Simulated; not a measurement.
Values are calculated unless marked as measured or tabulated.
In I, configuration [Kr] 4d10 5s1 5p1 6p1 (not the ground configuration).

Level of theory: Dirac Kohn-Sham, BLYP, spin-unpolarised, spherical densities, finite nucleus; open shells fill j = l - 1/2 first; Fermi nuclear charge, rms radius 4.6156 fm (a radial shooting solver on a logarithmic mesh with Libxc functionals).

Energy parts (eV):
part                       energy
total                 -160093.588
kinetic                168220.533
electron-nucleus      -388215.135
Hartree                 64264.401
exchange-correlation    -4363.388

Orbitals (lengths in bohr, moments of r in powers of bohr; r(90%) holds 90 % of the orbital's charge):
orbital,occ.,eigenvalue (eV),<r>,r(90%),<1/r>
1s1/2,2,-27745.30,0.02971,0.0534,51.86
2s1/2,2,-4157.938,0.1281,0.198,12.00
2p1/2,2,-3878.381,0.1084,0.178,11.98
2p3/2,4,-3667.397,0.1137,0.185,11.19
3s1/2,2,-793.3252,0.3484,0.513,4.226
3p1/2,2,-680.4769,0.3395,0.511,4.134
3p3/2,4,-642.3778,0.3506,0.527,3.941
3d3/2,4,-442.6215,0.3223,0.509,3.785
3d5/2,6,-434.8143,0.3259,0.514,3.735
4s1/2,2,-125.1070,0.8476,1.23,1.645
4p1/2,2,-88.2335,0.9007,1.33,1.525
4p3/2,4,-81.5526,0.9312,1.37,1.463
4d3/2,4,-24.6234,1.166,1.83,1.152
4d5/2,6,-23.7552,1.183,1.86,1.135
5s1/2,1,-12.7075,2.461,3.63,0.5227
5p1/2,1,-6.3987,3.090,4.66,0.4121
6p1/2,1,-0.9802,9.807,14.1,0.1257

The highest occupied level is 6p1/2 at -0.980 eV. The electron density at the nucleus is 1.748e+05 e/bohr^3.

Empty levels of this run are not shown, since the potential may be unsettled where no density lies.

Timing: the calculation behind this needed 0.21 s (wall time) on one thread (processor not recorded).
